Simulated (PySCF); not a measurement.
# Pt(CS)2(CO)2 ([O+]#[C-]->[Pt](<-[C-]#[O+])(<-[C-]#[S+])<-[C-]#[S+], C₄O₂PtS₂): shieldings with and without spin–orbit coupling

Geometry:
```json
{"atom": "Pt1", "x (Å)": "-0.006", "y (Å)": "-0.015", "z (Å)": "0.000"}
{"atom": "C2", "x (Å)": "-0.109", "y (Å)": "0.013", "z (Å)": "1.929"}
{"atom": "S3", "x (Å)": "-0.111", "y (Å)": "0.032", "z (Å)": "3.473"}
{"atom": "C4", "x (Å)": "1.816", "y (Å)": "-0.037", "z (Å)": "-0.638"}
{"atom": "S5", "x (Å)": "3.295", "y (Å)": "-0.035", "z (Å)": "-1.085"}
{"atom": "C6", "x (Å)": "-0.916", "y (Å)": "1.591", "z (Å)": "-0.757"}
{"atom": "O7", "x (Å)": "-1.379", "y (Å)": "2.548", "z (Å)": "-1.164"}
{"atom": "C8", "x (Å)": "-0.979", "y (Å)": "-1.608", "z (Å)": "-0.701"}
{"atom": "O9", "x (Å)": "-1.478", "y (Å)": "-2.557", "z (Å)": "-1.083"}
```

[PySCF integrals, density fitting: GIAO shieldings; PBE0/pcSseg-1 (x2c-TZVPall-2c with s functions decontracted on Pt, pcSseg-1 with s functions decontracted on S), gas phase, Gaussian nuclear model, structure from PBE0-D3(BJ)/def2-SVP]

Equivalent atoms are averaged.

Isotropic shieldings, scalar-relativistic X2C:
```tsv
atoms	σ (ppm)
Pt1	2962
S3/S5	88.3
O7/O9	-92.0
C2/C4	-154.6
C6/C8	-20.2
```

Question: What does spin–orbit coupling add to each value?

Answer: 
```
atoms  place against the nearest atom past Zn  spin change  σ, full (ppm)
  Pt1                                  itself        +4657           7619
S3/S5                            2 bonds away        +20.5          108.8
O7/O9                            2 bonds away         -1.6          -93.6
C2/C4                                  bonded        +25.9         -128.7
C6/C8                                  bonded        +17.7           -2.5
```

Spin change: spin–orbit X2C less spin-free X2C; at a heavy nucleus it also holds the spin-dependent field terms, which shield all compounds of the element alike (a few ppm at F already). Among H and C the largest spin change is at C2/C4 (bonded): shielded by 25.9 ppm, so its chemical shift falls against a spin-free estimate.

Question: How much does spin–orbit coupling lower the total energy, and what happens to the HOMO–LUMO gap?

Answer: With screened-nuclear spin–orbit coupling the energy falls by 468.3 eV, nearly all of it in the cores of the heavy atoms; the gap goes from 4.95 to 4.91 eV.

Run times: of two timed runs behind this (inputs of 9 atoms), the shorter took 2 min of wall time and the longer 7.8 min, on one thread of Intel Xeon 6975P-C. The hosts were shared with other jobs.
